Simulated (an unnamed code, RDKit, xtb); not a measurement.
System: difluoro(dimethyl)silane, C2H6F2Si (charge 0, singlet). SMILES: C[Si](F)(F)C

Atoms: Si1, F2, F3, C4, C5, H6, H7, H8, H9, H10, H11. Bonds: Si1-F2, Si1-F3, Si1-C4, Si1-C5, C4-H6, C4-H7, C4-H8, C5-H9, C5-H10, C5-H11.

Optimised bond lengths (Å) and angles (degrees) at several levels: MMFF94 with RDKit; GFN1-xTB with xtb; GFN2-xTB with xtb; r2SCAN/def2-TZVP with the unnamed code; B3LYP-D3(BJ)/def2-TZVP with the unnamed code.

```
coordinate  MMFF94  GFN1-xTB  GFN2-xTB  r2SCAN/def2-TZVP  B3LYP-D3(BJ)/def2-TZVP
----------  ------  --------  --------  ----------------  ----------------------
Si1-F2       1.604     1.589     1.608                 …                   1.602
Si1-C4       1.844     1.905     1.885             1.844                   1.849
C4-H6        1.094     1.096     1.087                 …                   1.091
C4-H7        1.094     1.094     1.086                 …                   1.092
F2-Si1-F3    109.0     106.4     100.4                 …                   105.9
F2-Si1-C4    108.7     108.1     109.5             108.7                   108.7
```

**Question.** What belongs in the gaps?

**Answer.** 
- Si1-F2, r2SCAN/def2-TZVP: 1.597
- C4-H6, r2SCAN/def2-TZVP: 1.093
- C4-H7, r2SCAN/def2-TZVP: 1.093
- F2-Si1-F3, r2SCAN/def2-TZVP: 105.8
